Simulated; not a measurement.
Input:

Input:
```yaml
crystal:
  periodic: [false, false, false]
  atoms:
    - {symbol: Si, position_ang: [-0.01014766, 0.01439914, 0.63311610]}
    - {symbol: F, position_ang: [1.06775889, -0.71365869, -0.45945974]}
    - {symbol: F, position_ang: [-1.05197364, 0.69126002, -0.52538753]}
basis:
  gaussian:
    orbitals: def2-TZVPD
hamiltonian:
  xc: {name: B97M-V}
total_charge: -1
magnetization: {spin_polarized: true, initial_magnetization: 1}
output: {forces: true}
```

Q: What final total energy does it print?

A: -489.23417 Eh (B97M-V/def2-TZVPD). The basis has 123 functions.
